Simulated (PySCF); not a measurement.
# BeAt⁻ at r²SCAN0

Computed with r²SCAN0; PySCF, scalar-relativistic core potentials, basis sets Be def2-SVPD, At def2-SVPD with ECP60.

* state: ¹Σ⁺ (singlet), closed shell
* bond length: 267.1 pm
* harmonic wavenumber: 264 cm⁻¹
* force constant: 0.356 mdyn/Å
* rotational constant Be: 0.2735 cm⁻¹
* anharmonicity ωexe: 2.78 cm⁻¹
* vibration–rotation constant αe: 0.00413 cm⁻¹
* HOMO–LUMO gap: 3.64 eV
* bond order (Mayer): 0.56
* dipole moment (positive dipole points towards At; it is taken about the centre of mass and depends on that origin): 7.37 D

Spin–orbit coupling is left out.
